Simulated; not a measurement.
Results of a calculation; reference values are marked as such.
Cm73+, configuration [Ar] 3d5 (the NIST ground configuration).

Level of theory: scalar-relativistic Kohn-Sham, PBEsol, spin-polarised, spherical densities, finite nucleus; open shells are filled with parallel spins first (spin-orbit coupling, left out, can overturn this in heavy ions); Fermi nuclear charge, rms radius 5.8153 fm (a radial shooting solver on a logarithmic mesh with Libxc functionals).

Energy parts (hartree):
total: -25298.2740
kinetic: 31259.6643
electron-nucleus: -59153.8723
Hartree: 2883.0938
exchange-correlation: -287.1598

Orbitals (lengths in bohr, moments of r in powers of bohr):
[
 {"orbital": "1s up", "occ.": "1", "eigenvalue (hartree)": "-4939.494", "<r^4>": "1.557e-07"},
 {"orbital": "1s down", "occ.": "1", "eigenvalue (hartree)": "-4939.471", "<r^4>": "1.557e-07"},
 {"orbital": "2s up", "occ.": "1", "eigenvalue (hartree)": "-1105.778", "<r^4>": "0.00002042"},
 {"orbital": "2s down", "occ.": "1", "eigenvalue (hartree)": "-1104.618", "<r^4>": "0.00002036"},
 {"orbital": "2p up", "occ.": "3", "eigenvalue (hartree)": "-942.9658", "<r^4>": "0.00001921"},
 {"orbital": "2p down", "occ.": "3", "eigenvalue (hartree)": "-941.9452", "<r^4>": "0.00001913"},
 {"orbital": "3s up", "occ.": "1", "eigenvalue (hartree)": "-418.1903", "<r^4>": "0.0006191"},
 {"orbital": "3s down", "occ.": "1", "eigenvalue (hartree)": "-416.6960", "<r^4>": "0.0006227"},
 {"orbital": "3p up", "occ.": "3", "eigenvalue (hartree)": "-372.2000", "<r^4>": "0.0007193"},
 {"orbital": "3p down", "occ.": "3", "eigenvalue (hartree)": "-370.7635", "<r^4>": "0.0007245"},
 {"orbital": "3d up", "occ.": "5", "eigenvalue (hartree)": "-339.3186", "<r^4>": "0.0005115"},
 {"orbital": "3d down", "occ.": "0", "eigenvalue (hartree)": "-337.5176", "<r^4>": "0.0005174"},
 {"orbital": "4s up", "occ.": "0", "eigenvalue (hartree)": "-214.6676", "<r^4>": "0.007627"},
 {"orbital": "4s down", "occ.": "0", "eigenvalue (hartree)": "-214.1198", "<r^4>": "0.007684"},
 {"orbital": "4p up", "occ.": "0", "eigenvalue (hartree)": "-196.7158", "<r^4>": "0.009127"},
 {"orbital": "4p down", "occ.": "0", "eigenvalue (hartree)": "-196.2001", "<r^4>": "0.009200"}
]

The highest occupied level is 3d up at -9233.3 eV. The electron density at the nucleus is 9.568e+06 e/bohr^3 (large components only).

The calculation behind this took 0.15 s of wall time on one thread (processor not recorded).
